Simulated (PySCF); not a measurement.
The third ionisation energy along group 16

Calculated with PySCF 2.14 from differences of total energies of unrestricted determinants, without spin-orbit coupling. Values in eV. The last column holds reference values (NIST; (s) semi-empirical, (t) theoretical, else measured). Unmarked ones compare directly (S terms, centres of terms, or small fine structure); those marked * lie between the lowest fine-structure levels and include a spin-orbit shift.

```tsv
element	configurations	LDA	PBE0	MP2 (valence and next inner shell)	CCSD (valence)	CCSD(T) (valence)	CCSD(T) (valence and next inner shell)	reference
O (def2-TZVPPD, non-relativistic)	[He] 2s2 2p2 → [He] 2s2 2p1	55.417	55.303	54.987	54.753	54.763	54.785	54.936 (s) *
S (def2-TZVPPD, non-relativistic)	[Ne] 3s2 3p2 → [Ne] 3s2 3p1	34.886	34.881	34.656	34.679	34.711	34.718	34.86 ± 0.04 (s) *
Se (def2-TZVPPD, non-relativistic)	[Ar] 3d10 4s2 4p2 → [Ar] 3d10 4s2 4p1	31.718	31.593	31.423	31.372	31.396	31.450	31.697 ± 0.019 *
Te (def2-TZVPPD with the def2 core potential (28 electrons), ECP)	[Kr] 4d10 5s2 5p2 → [Kr] 4d10 5s2 5p1	27.713	27.561	27.503	27.332	27.352	27.481	27.84 ± 0.04 *
Po (def2-TZVPPD with the def2 core potential (60 electrons), ECP)	[Xe] 4f14 5d10 6s2 6p2 → [Xe] 4f14 5d10 6s2 6p1	26.368	26.185	26.093	25.918	25.931	26.052	27.3 ± 0.7 (s) *
```

For Po a determinant mixes LS terms or the coupling is close to jj, so these rows are model values.

"Valence" correlates the outer s and p shells and, in groups 3 to 12 and the f block, the outer d or f shell, open or full, or the next shell where the ion has no valence electron left; the wider scheme adds the next inner shell.
